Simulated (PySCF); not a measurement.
# Quadrupole couplings in Au(NCMe)I (SMILES CC#[N]->[Au][I])

Bonds: Au1-N2 2.021 Å, Au1-I8 2.543 Å, N2-C3 1.153 Å, C3-C4 1.447 Å. C4 carries H5, H6, H7.

[PySCF 2.14.0: field gradients with picture change; PBE0/pcSseg-1 (x2c-TZVPall-2c with s functions decontracted on Au, x2c-TZVPall-2c with s functions decontracted on I), spin–orbit X2C-1e with SNSO screening, isolated molecule, finite nuclei, PBE0-D3(BJ)/def2-SVP geometry]

Quadrupole moments (barn): 197Au 0.547, 127I -0.696, 14N 0.02044. Density functionals give field gradients at transition metals only roughly, most of all for d10 centres.

Problem. Give Vzz, the asymmetry η and eQq/h.

Solution. 
```json
{"nucleus": "197Au", "atoms": "Au1", "Vzz (au)": "-4.658", "η": "0.00", "eQq/h (MHz)": "-598.6"}
{"nucleus": "127I", "atoms": "I8", "Vzz (au)": "7.307", "η": "0.00", "eQq/h (MHz)": "-1194.9"}
{"nucleus": "14N", "atoms": "N2", "Vzz (au)": "-0.460", "η": "0.00", "eQq/h (MHz)": "-2.21"}
```

Problem. Where would the pure NQR of 197Au at Au1 lie?

Solution. I = 3/2: ν = ½|eQq/h|(1 + η²/3)^½ = 299 MHz, an estimate for the free molecule; solids mostly lie some per cent lower.

Problem. What do the heavy atoms' gradients become without picture change?

Solution. 
| atoms | with picture change | without |
| --- | --- | --- |
| Au1 | -4.658 | -7.354 |
| I8 | 7.307 | 7.937 |

Vzz in au. Without picture change the untransformed operator acts on decoupled orbitals, whose amplitude near the nucleus is too large.

Run time: the PySCF run behind this (8 atoms in its input) took 10 min of wall time on one thread of Arm Neoverse V2, with a peak memory of 1.9 GiB. The host was shared with other jobs, which can slow a run.
